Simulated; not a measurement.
A set of 12 reactions (substitution), with CCSD(T)/CBS values in kJ/mol:

```json
{"reaction": "`[CH3][GeH]([SiH3])[SH]` + `CC(C)B(O)O` → `COB(O)C(C)C` + `[SiH3][GeH2][SH]`", "ΔE": "95.4"}
{"reaction": "`CSC(O)S` + `[OH][GeH]([F])[SH]` → `C[O][GeH]([F])[SH]` + `OC(S)S`", "ΔE": "52.0"}
{"reaction": "`BB(C)OC` + `[CH2]1[NH][GeH2]1` → `C[N]1[CH2][GeH2]1` + `BB(C)O`", "ΔE": "-24.0"}
{"reaction": "`COC(C)(O)F` + `NBCl` → `CNBCl` + `CC(O)(O)F`", "ΔE": "-21.8"}
{"reaction": "`CO[SiH2]CN` + `[NH2][AlH2]` → `NC[NH][AlH2]` + `CO[SiH3]`", "ΔE": "50.7"}
{"reaction": "`ClC1=C[SiH2]1` + `[NH2][GeH3]` → `[GeH3][NH]C1=C[SiH2]1` + HCl", "ΔE": "-37.8"}
{"reaction": "`COB(C)[SeH]` + `N=C(O)O` → `CN=C(O)O` + `CB(O)[SeH]`", "ΔE": "-17.6"}
{"reaction": "`NC(F)O[SiH2]F` + H₂Te → `NC(F)[TeH]` + `O[SiH2]F`", "ΔE": "12.1"}
{"reaction": "`C=CCC#CC` + `C#CCO` → `C#CCOC=C` + `CC#CC`", "ΔE": "14.4"}
{"reaction": "`C=C(C)S[SiH3]` + `[NH2][AlH][SiH2]S` → `CS[SiH2][AlH][NH2]` + `C=CS[SiH3]`", "ΔE": "28.4"}
{"reaction": "`CSC(C)N` + `N[SiH2][GaH2]` → `CN[SiH2][GaH2]` + `CSCN`", "ΔE": "51.0"}
{"reaction": "`NC(N)N` + CH₃OH → `COC(N)N` + NH₃", "ΔE": "-22.2"}
```

Isolated molecules relaxed with PBE0-D4/def2-TZVP; ΔE leaves out vibrations. CCSD(T)/CBS is the MP2 limit (def2-TZVPP, def2-QZVPP) plus CCSD(T) − MP2 in def2-TZVPP, frozen cores. This one scheme is used for every species. Functionals use def2-TZVPP. B3LYP here is the variant with VWN-RPA as its local correlation; programs differ in this. def2 core potentials past Kr. For Ga, Ge, Se, Te outer-core shells are correlated without core-valence functions, which leaves a few kJ/mol of doubt a bond. Scalar relativity is left out up to krypton. Each species was taken in one conformer, which may not be the lowest.

Give the mean, mean absolute and largest difference (level minus CCSD(T)/CBS, kJ/mol) for: PBE-D4, r2SCAN-D4, PBE0-D4, B3LYP-D4, r2SCAN, PBE0, HF/def2-TZVPP, MP2/def2-TZVPP, SCS-MP2/def2-TZVPP, CCSD/def2-TZVPP, CCSD(T)/def2-TZVPP, MP2/def2-QZVPP, HF/CBS(def2), CCSD/CBS(def2). (An estimate is asked.)

The calculation gave: 
```
             level  mean  mean absolute  largest
            PBE-D4  -3.7            3.9    -11.4
         r2SCAN-D4  -1.8            3.4    -12.8
           PBE0-D4  -2.0            3.0     -7.1
          B3LYP-D4  -2.9            4.7     -9.6
            r2SCAN  -1.8            3.3    -12.9
              PBE0  -2.1            3.5     -7.2
     HF/def2-TZVPP   0.0            8.2     32.4
    MP2/def2-TZVPP   0.4            2.5      6.9
SCS-MP2/def2-TZVPP  -0.1            1.7      5.4
   CCSD/def2-TZVPP   0.2            3.1     13.9
CCSD(T)/def2-TZVPP  -0.1            2.6      9.9
    MP2/def2-QZVPP   0.4            3.2      7.5
      HF/CBS(def2)  -0.1            8.3     31.3
    CCSD/CBS(def2)   0.4            1.0      4.0
```

The largest T1 diagnostic in the set is 0.013, for `N=C(O)O` (customary mark 0.02).

CCSD(T)/CBS is a level of theory with its own doubt, and the functionals carry their triple-zeta basis error, so these figures describe this set and don't rank the functionals.

Wall times of runs on species here (2 to 18 atoms): PBE-D4/def2-TZVPP single point (48 runs), 0.25 to 4.6 s each on 2 to 4 threads, plus one NVIDIA H100 GPU for 3 of the runs; B3LYP-D4/def2-TZVPP single point (48 runs), 0.25 to 10 s each on 2 to 4 threads, plus one NVIDIA H100 GPU for 3 of the runs; r2SCAN-D4/def2-TZVPP single point (48 runs), 0.6 to 8 s each on 2 to 4 threads, plus one NVIDIA H100 GPU for 3 of the runs; MP2/def2-QZVPP single point (42 runs), 2.9 to 52 s each on 2 to 4 threads, plus one NVIDIA H100 GPU for 5 of the runs; PBE0-D4/def2-TZVP relaxation (48 runs), 0.65 s to 1.8 min each on 2 to 4 threads, plus one NVIDIA H100 GPU for 5 of the runs; PBE0-D4/def2-TZVP vibrational analysis (31 runs), 1.5 s to 4 min each on 2 to 4 threads, plus one NVIDIA H100 GPU for one of the runs. They ran on various AMD EPYC, Arm Neoverse and Intel Xeon processors (where recorded). Some hosts and some GPUs were shared with other jobs. The program was a development build.
